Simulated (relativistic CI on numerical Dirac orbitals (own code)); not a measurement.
## Energy levels of Mc¹⁰⁷⁺

These numbers are calculated, not measured: Dirac-Coulomb-Breit CI, KLI orbitals optimised for each configuration, model QED (radiative potential, 1s self-energy scaled to tabulated hydrogen-like ionisation energies up to Z = 110 and extrapolated), unscaled Slater integrals (own radial code, finite nucleus).

CI space (outside the closed core 1s2): 2s²2p⁴, 2s2p⁵, 2p⁶, 2s²2p³3s, 2s²2p³3p, 2s²2p³3d, 2p⁵3s, 2s2p⁴3s, 2p⁵3p, 2s²2p³4s, 2p⁵3d, 2s²2p³4p, 2s²2p²3s², 2s2p⁴3p, 2s²2p³4d, 2s²2p³4f, 2s2p⁴3d, 2s²2p²3s3p, 2s²2p³5s, 2s²2p²3s3d, 2s²2p³5p, 2s²2p²3p², 2s²2p³5d, 2s²2p³5f, 2s²2p³5g, 2s²2p²3p3d, 2s²2p²3d², 2s2p³3s², 2s2p⁴4s, 2s2p³3s3p, 2s2p⁴4p, 2s2p⁴4d, 2s2p⁴4f, 2s2p³3s3d, 2s2p³3p², 2s2p³3p3d. Levels of other configurations are missing.

The lowest level is 2s²2p⁴ ³P2, with 67 % of that term; Hund's rules for 2s²2p⁴ give ³P with J = 2, in agreement.

```tsv
No.	Configuration	Term	J	E (10³ cm⁻¹)	%	Landé g	jj configuration (%)
1	2s²2p⁴	³P	2	0	67	1.244	2p3/2^2 (100)
2	2s²2p⁴	¹S	0	1005	66		2p3/2^2 (100)
3	2s²2p⁴	³P	1	104486	100	1.425	2p1/2 2p3/2^3 (100)
4	2s²2p⁴	¹D	2	104545	67	1.059	2p1/2 2p3/2^3 (100)
5	2s2p⁵	³P°	2	110302	100	1.395	2s 2p3/2^3 (100)
6	2s2p⁵	¹P°	1	111703	66	1.094	2s 2p3/2^3 (100)
7	2s²2p³3s	³P°	2	157266	50	1.419	2p3/2 3s (100)
8	2s²2p³3s	¹P°	1	157418	33	1.070	2p3/2 3s (100)
9	2s²2p³3p	³D	2	159042	26	1.085	2p3/2 3p1/2 (100)
10	2s²2p³3p	³P	1	159071	33	1.403	2p3/2 3p1/2 (100)
11	2s²2p³3p	³D	3	189290	52	1.269	2p3/2 3p3/2 (100)
12	2s²2p³3p	³P	1	189315	34	1.271	2p3/2 3p3/2 (100)
13	2s²2p³3p	³P	2	189761	46	1.268	2p3/2 3p3/2 (100)
14	2s²2p³3p	³P	0	190197	67		2p3/2 3p3/2 (100)
15	2s²2p³3d	³D°	2	190922	33	0.998	2p3/2 3d3/2 (100)
16	2s²2p³3d	³F°	3	190998	27	1.006	2p3/2 3d3/2 (100)
17	2s²2p³3d	³D°	1	191093	37	1.007	2p3/2 3d3/2 (100)
18	2s²2p³3d	³P°	0	191247	66		2p3/2 3d3/2 (100)
19	2s²2p³3d	³F°	4	196528	53	1.194	2p3/2 3d5/2 (100)
20	2s²2p³3d	³D°	2	196704	33	1.175	2p3/2 3d5/2 (100)
21	2s²2p³3d	³D°	3	196877	49	1.183	2p3/2 3d5/2 (100)
22	2s²2p³3d	¹P°	1	197114	31	1.099	2p3/2 3d5/2 (100)
23	2s²2p⁴	³P	0	210347	66		2p3/2^4 (99)
24	2s2p⁵	³P°	0	215386	100		2s 2p1/2 2p3/2^4 (100)
25	2s2p⁵	³P°	1	215693	66	1.179	2s 2p1/2 2p3/2^4 (100)
26	2p⁶	¹S	0	222738	99		closed (99)
27	2s²2p³4s	³P°	2	243792	50	1.426	2p3/2 4s (100)
28	2s²2p³4s	¹P°	1	243841	33	1.062	2p3/2 4s (100)
29	2s²2p³4p	³D	2	244490	26	1.092	2p3/2 4p1/2 (100)
30	2s²2p³4p	³P	1	244503	33	1.395	2p3/2 4p1/2 (100)
31	2s²2p³4p	³D	3	256849	52	1.278	2p3/2 4p3/2 (100)
32	2s²2p³4p	³P	1	256858	34	1.280	2p3/2 4p3/2 (100)
33	2s²2p³4p	³P	2	256983	46	1.277	2p3/2 4p3/2 (100)
34	2s²2p³4p	³P	0	257155	67		2p3/2 4p3/2 (100)
35	2s²2p³4d	³D°	2	257463	33	1.007	2p3/2 4d3/2 (100)
36	2s²2p³4d	³F°	3	257490	27	1.014	2p3/2 4d3/2 (100)
37	2s²2p³4d	³D°	1	257523	37	1.015	2p3/2 4d3/2 (100)
38	2s²2p³4d	³P°	0	257583	66		2p3/2 4d3/2 (100)
39	2s²2p³4d	³F°	4	259880	53	1.204	2p3/2 4d5/2 (100)
40	2s²2p³4d	³D°	2	259942	33	1.189	2p3/2 4d5/2 (100)
41	2s²2p³4d	³D°	3	260004	49	1.195	2p3/2 4d5/2 (100)
42	2s²2p³4d	¹P°	1	260097	31	1.128	2p3/2 4d5/2 (100)
43	2s²2p³4f	³F	3	260159	33	0.954	2p3/2 4f5/2 (100)
44	2s²2p³4f	³G	4	260182	27	0.990	2p3/2 4f5/2 (100)
45	2s²2p³4f	³F	2	260193	44	0.869	2p3/2 4f5/2 (100)
```

Energies count from the lowest computed level; ° marks odd parity. Filled j subshells are mostly left out of the jj labels.

The mean weight of the leading LS term, summed over parents, in these 45 levels is 50 %, and that of the leading jj configuration (from the same eigenvectors) 100 %, so jj coupling describes them better and the LS labels are nominal.

At this charge energies of transitions that change n are usually good to better than 1 %, and those within a shell (Δn = 0) to a few per cent.

LS names give the leading component of a level, which can be under half, so a name can repeat, a term be missing and a line seem to break the LS rules.

The run behind this took 5.2 s (wall time) on one thread (processor not recorded).
